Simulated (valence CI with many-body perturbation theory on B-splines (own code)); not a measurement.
Which ion has this spectrum?

A relativistic CI+MBPT calculation for an atom or ion with 5 electrons gives these levels (eV):

| J | Parity | E | g |
| --- | --- | --- | --- |
| 1/2 | odd | 0 | 0.55 |
| 1/2 | even | 492 | 1.91 |
| 3/2 | odd | 7246 | 1.26 |
| 3/2 | even | 7587 | 1.57 |
| 5/2 | even | 7627 | 1.25 |
| 3/2 | even | 7756 | 0.94 |
| 1/2 | even | 7759 | 1.27 |
| 3/2 | odd | 8253 | 1.26 |
| 5/2 | even | 14856 | 1.38 |
| 1/2 | even | 15035 | 1.88 |
| 3/2 | even | 15036 | 1.13 |
| 3/2 | odd | 15412 | 1.40 |
| 5/2 | odd | 15428 | 1.12 |
| 1/2 | odd | 15529 | 0.55 |

The energies are calculated, and their last digits are not significant.

Problem. Which is it?
A. Fm95+
B. Rf99+
C. Lr98+
D. Sg101+

Solution. C. Lr98+, ground level (2s^2 2p1/2) J=1/2.

The calculation behind this needed 1.8 min (wall time) on one thread of Arm Neoverse V1. The host was shared with other jobs.
